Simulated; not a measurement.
Results of a calculation; reference values are marked as such.
Sg+, configuration [Rn] 5f14 6d3 7s2. Code: a radial shooting solver on a logarithmic mesh with Libxc functionals. Model: Dirac Kohn-Sham, Slater X-alpha with alpha = 1.029, spin-unpolarised, spherical densities, finite nucleus; open shells are shared between the two j in proportion to 2j + 1; Fermi nuclear charge, rms radius 5.97 fm (estimated from 0.836 A^(1/3) + 0.57 fm).

Unscreened Slater integrals over Kohn-Sham orbitals (hartree). Large and small components are both included.

F0(6d5/2,6d5/2): 0.44096
F2(6d5/2,6d5/2): 0.23317
F4(6d5/2,6d5/2): 0.15500
F0(6d5/2,7s1/2): 0.37597
G2(6d5/2,7s1/2): 0.14486
F0(6d5/2,6d3/2): 0.45450
F2(6d5/2,6d3/2): 0.23976
G2(6d5/2,6d3/2): 0.23876
G4(6d5/2,6d3/2): 0.15892
F0(6d5/2,5f7/2): 0.55553
F2(6d5/2,5f7/2): 0.15928
F4(6d5/2,5f7/2): 0.078509
G1(6d5/2,5f7/2): 0.060509
G3(6d5/2,5f7/2): 0.051547
G5(6d5/2,5f7/2): 0.040700
F0(7s1/2,7s1/2): 0.34068
F0(7s1/2,6d3/2): 0.38300
G2(7s1/2,6d3/2): 0.13166
F0(7s1/2,5f7/2): 0.43253
G3(7s1/2,5f7/2): 0.020403
F0(6d3/2,6d3/2): 0.46963
F2(6d3/2,6d3/2): 0.24869
F0(6d3/2,5f7/2): 0.58713
F2(6d3/2,5f7/2): 0.17988
G3(6d3/2,5f7/2): 0.062924
G5(6d3/2,5f7/2): 0.049236
F0(5f7/2,5f7/2): 1.0712
F2(5f7/2,5f7/2): 0.54106
F4(5f7/2,5f7/2): 0.35802
F6(5f7/2,5f7/2): 0.26489

The run behind this took 0.18 s (wall time) on one thread (processor not recorded).
